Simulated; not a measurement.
Values are calculated unless marked as measured or tabulated.
All-electron atom: Cf60+ in [Kr] 4d2. Level of theory: scalar-relativistic Kohn-Sham, LB94 model potential, spin-polarised, spherical densities, finite nucleus; open shells are filled with parallel spins first (spin-orbit coupling, left out, can overturn this in heavy ions); Fermi nuclear charge, rms radius 5.84 fm (estimated from 0.836 A^(1/3) + 0.57 fm) (a radial shooting solver on a logarithmic mesh with Libxc functionals).

Normalised radial functions P(r) = r R(r), r in bohr:

| r | 4p up | 4d up |
|---|---|---|
| 0.0006522 | 0.0084 | 0.0000 |
| 0.0009274 | 0.0146 | 0.0001 |
| 0.001319 | 0.0253 | 0.0002 |
| 0.00189 | 0.0444 | 0.0005 |
| 0.002688 | 0.0765 | 0.0013 |
| 0.003852 | 0.1319 | 0.0034 |
| 0.005477 | 0.2204 | 0.0084 |
| 0.007851 | 0.3611 | 0.0211 |
| 0.01116 | 0.5566 | 0.0508 |
| 0.01587 | 0.7919 | 0.1179 |
| 0.02275 | 0.9895 | 0.2627 |
| 0.03235 | 0.9565 | 0.5272 |
| 0.04637 | 0.4451 | 0.9385 |
| 0.06593 | -0.5408 | 1.3379 |
| 0.0945 | -1.3787 | 1.3072 |
| 0.1344 | -0.8732 | 0.3433 |
| 0.1911 | 1.0210 | -1.2970 |
| 0.2739 | 2.2486 | -2.1763 |
| 0.3894 | 1.4337 | -1.4142 |
| 0.5582 | 0.3080 | -0.3451 |
| 0.7936 | 0.0181 | -0.0251 |

4p up: eigenvalue -4281.4 eV, 2 radial nodes at r = 0.0551, 0.160 bohr, <r> = 0.281 bohr, 90 % of the charge inside 0.402 bohr. 4d up: eigenvalue -3872.7 eV, 1 radial node at r = 0.145 bohr, <r> = 0.279 bohr, 90 % of the charge inside 0.406 bohr.

The run behind this took 0.23 s (wall time) on one thread (processor not recorded).
